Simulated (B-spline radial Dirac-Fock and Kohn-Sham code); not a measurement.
# Magnetic form factor of the 5f shell of Lr⁸⁺

System: the Lr⁸⁺ ion, configuration [Rn] 5f9.

Input of the calculation (task.json; shells as n, l, electrons):

```json
{"items": [{
  "Z": 103,
  "q": 8,
  "cfg": [[1, 0, 2], [2, 0, 2], [2, 1, 6], [3, 0, 2], [3, 1, 6], [3, 2, 10], [4, 0, 2], [4, 1, 6], [4, 2, 10], [4, 3, 14], [5, 0, 2], [5, 1, 6], [5, 2, 10], [5, 3, 9], [6, 0, 2], [6, 1, 6]],
  "A": 266,
  "rrms": 5.9465,
  "do": ["scatter"],
  "s": [0.0, 0.05, 0.1, 0.15, 0.2, 0.25, 0.3, 0.35, 0.4, 0.45, 0.5, 0.6, 0.7, 0.8, 0.9, 1.0, 1.1, 1.2, 1.4, 1.6, 1.8, 2.0, 2.5, 3.0, 3.5, 4.0, 5.0, 6.0],
  "pz": [0, 0.1, 0.2, 0.3, 0.4, 0.5, 0.6, 0.8, 1.0, 1.2, 1.4, 1.6, 1.8, 2.0, 2.5, 3.0, 4.0, 5.0, 7.0, 10.0, 15.0, 20.0, 30.0, 40.0, 60.0, 100.0],
  "hv_scatter": [2000, 5000, 8047.8, 10000, 17479.3, 50000, 200000, 1000000]
}]}
```

Run with: `python xray_run.py task.json out`

Model: Dirac-Fock densities. Program: a radial atomic solver. ⟨j_K⟩ is the integral of the 5f radial density with the spherical Bessel function j_K(4πsr), s = sin θ/λ.

Hund's rules give S = 5/2, L = 5, J = 15/2 for 5f9, so g = 1.333, and the dipole approximation is F = ⟨j0⟩ + C₂⟨j2⟩ with C₂ = (2 − g)/g = 0.500.

| s (Å⁻¹) | ⟨j0⟩ | ⟨j2⟩ | ⟨j4⟩ | ⟨j6⟩ | F (dipole) |
| --- | --- | --- | --- | --- | --- |
| 0 | 1.0000 | 0.0000 | 0.0000 | 0.0000 | 1.0000 |
| 0.05 | 0.9843 | 0.0063 | 0.0000 | 0.0000 | 0.9874 |
| 0.1 | 0.9385 | 0.0243 | 0.0002 | 0.0000 | 0.9506 |
| 0.15 | 0.8668 | 0.0517 | 0.0012 | 0.0000 | 0.8926 |
| 0.2 | 0.7753 | 0.0851 | 0.0034 | 0.0001 | 0.8179 |
| 0.25 | 0.6712 | 0.1208 | 0.0076 | 0.0003 | 0.7316 |
| 0.3 | 0.5618 | 0.1549 | 0.0140 | 0.0008 | 0.6393 |
| 0.35 | 0.4538 | 0.1844 | 0.0229 | 0.0018 | 0.5460 |
| 0.4 | 0.3526 | 0.2071 | 0.0338 | 0.0035 | 0.4561 |
| 0.45 | 0.2620 | 0.2217 | 0.0463 | 0.0060 | 0.3728 |
| 0.5 | 0.1842 | 0.2282 | 0.0596 | 0.0094 | 0.2983 |
| 0.6 | 0.0698 | 0.2190 | 0.0853 | 0.0189 | 0.1793 |
| 0.7 | 0.0054 | 0.1884 | 0.1054 | 0.0312 | 0.0996 |
| 0.8 | -0.0215 | 0.1476 | 0.1167 | 0.0443 | 0.0524 |
| 0.9 | -0.0244 | 0.1057 | 0.1188 | 0.0565 | 0.0285 |
| 1 | -0.0147 | 0.0686 | 0.1128 | 0.0661 | 0.0196 |
| 1.1 | -0.0006 | 0.0392 | 0.1012 | 0.0724 | 0.0190 |
| 1.2 | 0.0132 | 0.0181 | 0.0863 | 0.0750 | 0.0222 |
| 1.4 | 0.0313 | -0.0027 | 0.0544 | 0.0707 | 0.0299 |
| 1.6 | 0.0353 | -0.0048 | 0.0280 | 0.0582 | 0.0329 |

Radial moments of the shell: ⟨r²⟩ = 0.8610, ⟨r⁴⟩ = 1.221, ⟨r⁶⟩ = 2.657 in powers of bohr.
